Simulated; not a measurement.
Single points on RhCl tetraazaporphyrin (C₁₆H₈ClN₈Rh).

```yaml
crystal:
  periodic: [false, false, false]
  atoms:
    - {symbol: C, position_ang: [4.225212, 0.160304, -0.067402]}
    - {symbol: C, position_ang: [3.952642, 1.502488, -0.067110]}
    - {symbol: C, position_ang: [2.499907, 1.651172, -0.068059]}
    - {symbol: N, position_ang: [1.864751, 2.820649, -0.052746]}
    - {symbol: C, position_ang: [0.540089, 2.949365, -0.064355]}
    - {symbol: C, position_ang: [-0.163401, 4.229134, -0.058582]}
    - {symbol: C, position_ang: [-1.505612, 3.956753, -0.059910]}
    - {symbol: C, position_ang: [-1.654422, 2.504019, -0.066363]}
    - {symbol: N, position_ang: [-2.824124, 1.869090, -0.056424]}
    - {symbol: C, position_ang: [-2.952710, 0.544473, -0.072045]}
    - {symbol: C, position_ang: [-4.232362, -0.159167, -0.072785]}
    - {symbol: C, position_ang: [-3.959689, -1.501346, -0.072717]}
    - {symbol: C, position_ang: [-2.506923, -1.649988, -0.071831]}
    - {symbol: N, position_ang: [-1.871766, -2.819494, -0.055640]}
    - {symbol: C, position_ang: [-0.547101, -2.948184, -0.065740]}
    - {symbol: C, position_ang: [0.156368, -4.227893, -0.056813]}
    - {symbol: C, position_ang: [1.498625, -3.955639, -0.056431]}
    - {symbol: C, position_ang: [1.647433, -2.502928, -0.064799]}
    - {symbol: N, position_ang: [2.817034, -1.867891, -0.053045]}
    - {symbol: C, position_ang: [2.945516, -0.543276, -0.068434]}
    - {symbol: N, position_ang: [1.931917, 0.393412, -0.094022]}
    - {symbol: N, position_ang: [0.389734, -1.934923, -0.094032]}
    - {symbol: N, position_ang: [-1.939029, -0.392145, -0.096392]}
    - {symbol: N, position_ang: [-0.396676, 1.935964, -0.092528]}
    - {symbol: H, position_ang: [5.193946, -0.351284, -0.072762]}
    - {symbol: H, position_ang: [4.645211, 2.351275, -0.072566]}
    - {symbol: H, position_ang: [0.348142, 5.197879, -0.060671]}
    - {symbol: H, position_ang: [-2.354180, 4.649644, -0.062986]}
    - {symbol: H, position_ang: [-5.201207, 0.352246, -0.078434]}
    - {symbol: H, position_ang: [-4.651963, -2.350365, -0.078203]}
    - {symbol: H, position_ang: [-0.355676, -5.196324, -0.057264]}
    - {symbol: H, position_ang: [2.347500, -4.648169, -0.056800]}
    - {symbol: Rh, position_ang: [-0.003585, 0.000384, -0.003644]}
    - {symbol: Cl, position_ang: [-0.004903, -0.002436, 2.269334]}
basis:
  gaussian: {orbitals: def2-SVP, fitting: {mean_field: def2-universal-jkfit}, initial_orbitals: start.molden}
hamiltonian: {xc: pbe0, dispersion: d4}
scf: {omitted_lower_state_checks: [starts]}
output: {orbitals: {seedname: orbitals}}
```

The file start.molden holds the orbitals of an earlier run on this structure, at another level or in another basis.

```sh
$ dft run in.yaml --threads 2 --pin off --events-out ev --progress --plain --max-ram 32768MiB --backend cuda --devices 0, --max-vram 18GiB
```

Output, abridged:

```
Functional definition: PBE0
2343 factors; integrals over basis functions are off by at most 1.9e-1 eV
mean field evaluation 1: about -44113.1185 eV, gradient 1.6e1 eV
mean field evaluation 2: about -44113.5989 eV, gradient 3.9e-1 eV
mean field evaluation 4: about -44113.5675 eV, gradient 7.7e-4 eV
mean field -44113.56746466 eV, -1621.1437030762 hartree, gradient 1.3e-5 eV, S^2 0.000000; 0 other end points of the search recorded, 0 dependent functions left out
reference -44113.56752395 eV, -1621.1437052553 hartree; 97, 97 occupied and 328, 328 virtual orbitals, 2343 factors
Total energy: -44115.33119470 eV, -1621.2085189596 hartree
Checks for a lower state left out: starts
```

It took 11 s on 2 threads of AMD EPYC 7R13 on a shared host and a share (18 GiB) of an NVIDIA H100 80GB HBM3, peak host memory 0.87 GiB.

First input, but with `hamiltonian: {xc: {text: "exchange = 0.65*pbe_x + 0.35*exact_x\ncorrelation = pbe_c"}}` (abridged; 7.5 s):

```
Functional definition: unnamed
mean field -44113.77313826 eV, -1621.1512614415 hartree, gradient 1.8e-5 eV, S^2 0.000000
Total energy: -44113.77319019 eV, -1621.1512633502 hartree
Checks for a lower state left out: starts
```

As the first input, with `hamiltonian: {xc: {text: "exchange = 0.90*pbe_x + 0.10*exact_x\ncorrelation = pbe_c"}}` (abridged; 9 s):

```
Functional definition: unnamed
mean field -44113.53803705 eV, -1621.1426216316 hartree, gradient 7.1e-6 eV, S^2 0.000000
Total energy: -44113.53810602 eV, -1621.1426241663 hartree
Checks for a lower state left out: starts
```

First input, but with `gaussian: {orbitals: def2-TZVP, fitting: {mean_field: def2-universal-jkfit}, initial_orbitals: start.molden}`, `hamiltonian: {xc: {name: r2SCANh}, dispersion: d4}` (abridged; 12 s):

```
Functional definition: r2SCANh
mean field -44169.37168044 eV, -1623.1944701806 hartree, gradient 1.7e-5 eV, S^2 0.000000
Total energy: -44170.00156832 eV, -1623.2176181335 hartree
Checks for a lower state left out: starts
```

As the first input, with `gaussian: {orbitals: def2-TZVP, fitting: {mean_field: def2-universal-jkfit}, initial_orbitals: start.molden}`, `output: {forces: true, orbitals: {seedname: orbitals}}` (abridged; 20 s):

```
Functional definition: PBE0
mean field -44148.79221888 eV, -1622.4381889176 hartree, gradient 2.3e-5 eV, S^2 0.000000
Total energy: -44150.55594834 eV, -1622.5030047797 hartree
Atom 0 force    -0.164961     0.420760     0.001140 eV/Å
Atom 1 force     0.014087    -0.452805    -0.001271 eV/Å
Atom 2 force    -0.313170    -0.436594    -0.021803 eV/Å
Atom 3 force    -0.290351    -0.435827    -0.037104 eV/Å
Atom 4 force    -0.281686    -0.456247    -0.025329 eV/Å
Atom 5 force    -0.420055    -0.165002    -0.002789 eV/Å
Atom 6 force     0.453975     0.013604     0.000005 eV/Å
Atom 7 force     0.435866    -0.310604    -0.021685 eV/Å
Atom 8 force     0.438637    -0.290828    -0.038333 eV/Å
Atom 9 force     0.458616    -0.281593    -0.018992 eV/Å
Atom 10 force     0.163822    -0.422306     0.002013 eV/Å
Atom 11 force    -0.012251     0.451759     0.003173 eV/Å
Atom 12 force     0.311631     0.437547    -0.020149 eV/Å
Atom 13 force     0.289616     0.438055    -0.037331 eV/Å
Atom 14 force     0.283370     0.455782    -0.022753 eV/Å
Atom 15 force     0.419254     0.163646    -0.001420 eV/Å
Atom 16 force    -0.453722    -0.011810    -0.001366 eV/Å
Atom 17 force    -0.437729     0.311380    -0.022180 eV/Å
Atom 18 force    -0.438737     0.290362    -0.038507 eV/Å
Atom 19 force    -0.456116     0.282708    -0.021342 eV/Å
Atom 20 force     0.760250     0.151047     0.073414 eV/Å
Atom 21 force     0.153140    -0.759779     0.072957 eV/Å
Atom 22 force    -0.759617    -0.155933     0.068423 eV/Å
Atom 23 force    -0.153897     0.761210     0.069265 eV/Å
Atom 24 force    -0.506193     0.301006     0.013290 eV/Å
Atom 25 force    -0.348675    -0.473125     0.014111 eV/Å
Atom 26 force    -0.300009    -0.505865     0.011641 eV/Å
Atom 27 force     0.473044    -0.350338     0.011533 eV/Å
Atom 28 force     0.507111    -0.300678     0.012168 eV/Å
Atom 29 force     0.347206     0.473959     0.012022 eV/Å
Atom 30 force     0.301600     0.503102     0.008929 eV/Å
Atom 31 force    -0.474838     0.348523     0.009991 eV/Å
Atom 32 force     0.000163     0.002808     0.614021 eV/Å
Atom 33 force     0.000618     0.002074    -0.665742 eV/Å
Dipole moment:     0.000386     0.000373    -0.528582 e Å
Checks for a lower state left out: starts
```

Geometry: PBE-D4/def2-SVP.

In the def2 sets Rh takes a core potential; there is no spin–orbit coupling. Single mean-field runs in def2-SVP, def2-TZVP are fitted with def2-universal-jkfit. The restricted singlet is unstable towards broken spin symmetry in Hartree–Fock (as tested in another run); at PBE0-D4/def2-SVP, PBE with 35 % exact exchange/def2-SVP, PBE with 10 % exact exchange/def2-SVP, r2SCANh-D4/def2-TZVP and others this wasn't settled.
